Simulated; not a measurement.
Values are calculated unless marked as measured or tabulated.
Neutral radon inside a hard spherical wall (all orbitals vanish at R), configuration held at [Rn] and not refilled when levels cross. Code: a radial shooting solver on a logarithmic mesh with Libxc functionals. Model: scalar-relativistic Kohn-Sham, PBE, spin-polarised, spherical densities, finite nucleus; Fermi nuclear charge, rms radius 5.6915 fm. Eigenvalues in eV for spin up, with the zero of energy where the potential of the charges vanishes at infinity; a dash marks a level that is unbound or too diffuse for the functional's potential to be trusted. A positive occupied level is held by the wall or, in an anion where self-interaction has pushed it up, behind a barrier. The pressure on the wall is -dE/dV.

R (bohr)  E (hartree)  kinetic (hartree)    e(5p)    e(5d)    e(6s)   e(6p)  e(7s, empty)  e(6d, empty)  pressure (GPa)
free      -23547.3841          26981.720  -127.80  -46.277  -21.845  -7.717             -             -               0
20        -23547.3841          26981.720  -127.80  -46.277  -21.845  -7.717             -             -        < 0.0001
15        -23547.3841          26981.720  -127.80  -46.277  -21.845  -7.717        -0.694             -        < 0.0001
8         -23547.3827          26981.735  -127.72  -46.198  -21.776  -7.653         0.525         2.692          0.0741
7         -23547.3781          26981.776  -127.53  -46.015  -21.619  -7.504         1.642         3.536           0.424
6         -23547.3576          26981.927  -126.96  -45.458  -21.153  -7.040         4.032         5.100            2.55
5         -23547.2655          26982.503  -125.30  -43.844  -19.843  -5.622         9.700         8.445            16.8
2.5       -23539.2891          27016.142  -91.706  -12.375   15.272  40.671        140.73        80.936            6200
1.5       -23456.6000          27293.823   19.864   110.86   253.23  325.54        721.44        418.82          273000

Cost: 9 timed runs behind this needed 0.27 to 0.31 s of wall time each (median 0.28 s), on one thread (processor not recorded).
